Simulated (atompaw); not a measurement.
Logarithmic derivatives: niobium, PAW (atompaw)

* Element: Nb
* Generator: atompaw 4.2.0.5
* Type: PAW
* Functional: PBE
* Relativity: non-relativistic
* Frozen core: [Ar] 3d10
* Valence charge: 13
* Reference configuration: 4s2 4p6 4d4.5 5s0.5 5p0
* Partial waves: 4s (bound); 5s (bound); 4p (bound); 5p (bound, empty); 4d (bound); 4d channel at 2.89 Ry; 4f channel at 0.35 Ry; 4f channel at 2.15 Ry
* Local potential: troulliermartins scheme with l = 4 at 0 Ry, radius 1.90 bohr
* Core correction: smooth core density matched at 2.50 bohr
* Augmentation charge: sinc compensation charge, radius 2.00 bohr; PAW radius 2.55 bohr; waves and projectors: bloechl

The phase is arctan(r·u′/u) with u = r·R(r), unwrapped; energies in Ry, scanned from -6 to 5 Ry. A pole is an energy at which the radial function vanishes at the test radius. The pseudo phase is shifted by a multiple of π to meet the all-electron one at the reference energy, and phase errors are pseudo minus all-electron; the curves can meet again beyond the range given. Levels narrower than the energy grid can be missing from the lists of poles.

Question: For each channel, where are the poles, and over which energies does the pseudopotential scatter like the atom?

Answer:

| channel | radius (bohr) | reference energy (Ry) | poles, all-electron | poles, pseudo | unbroken range about the reference energy with phases within 0.05 rad | phase error 1 Ry above the reference energy (rad) |
| --- | --- | --- | --- | --- | --- | --- |
| s | 2.57 | -0.25 | -3.92, 3.46 | -3.92, 2.77 | below 2.6 | -0.022 |
| p | 2.57 | -0.07 | -2.25, 4.61 | -2.26, 4.31 | the whole range | -0.006 |
| d | 2.57 | -0.18 | 0.50 | 0.50 | the whole range | -0.000 |
| f | 2.57 | 0.35 | 3.38 | 3.29, 4.91 | below 3.6 | -0.001 |

Phases in the p channel:

| E (Ry) | all-electron | pseudo |
| --- | --- | --- |
| -6.00 | 1.398 | 1.398 |
| -5.76 | 1.394 | 1.394 |
| -5.52 | 1.389 | 1.389 |
| -5.28 | 1.383 | 1.383 |
| -5.04 | 1.377 | 1.377 |
| -4.80 | 1.371 | 1.370 |
| -4.56 | 1.363 | 1.363 |
| -4.32 | 1.354 | 1.353 |
| -4.08 | 1.343 | 1.343 |
| -3.84 | 1.329 | 1.329 |
| -3.60 | 1.312 | 1.311 |
| -3.36 | 1.286 | 1.286 |
| -3.12 | 1.245 | 1.244 |
| -2.88 | 1.155 | 1.155 |
| -2.64 | 0.739 | 0.739 |
| -2.40 | -1.347 | -1.347 |
| -2.16 | -1.634 | -1.635 |
| -1.92 | -1.715 | -1.716 |
| -1.68 | -1.760 | -1.760 |
| -1.44 | -1.794 | -1.794 |
| -1.20 | -1.824 | -1.824 |
| -0.96 | -1.855 | -1.855 |
| -0.72 | -1.889 | -1.889 |
| -0.48 | -1.929 | -1.929 |
| -0.24 | -1.978 | -1.978 |
| 0.00 | -2.041 | -2.041 |
| 0.24 | -2.128 | -2.129 |
| 0.48 | -2.255 | -2.256 |
| 0.72 | -2.450 | -2.453 |
| 0.96 | -2.760 | -2.766 |
| 1.20 | -3.202 | -3.215 |
| 1.44 | -3.656 | -3.674 |
| 1.68 | -3.987 | -4.004 |
| 1.92 | -4.196 | -4.211 |
| 2.16 | -4.330 | -4.344 |
| 2.40 | -4.422 | -4.435 |
| 2.64 | -4.487 | -4.500 |
| 2.88 | -4.536 | -4.549 |
| 3.12 | -4.575 | -4.588 |
| 3.36 | -4.607 | -4.620 |
| 3.60 | -4.633 | -4.648 |
| 3.84 | -4.655 | -4.672 |
| 4.08 | -4.675 | -4.693 |
| 4.32 | -4.693 | -4.713 |
| 4.56 | -4.709 | -4.732 |
| 4.80 | -4.724 | -4.750 |

The atompaw run behind this took 0.68 s (wall time) on one thread (processor not recorded).
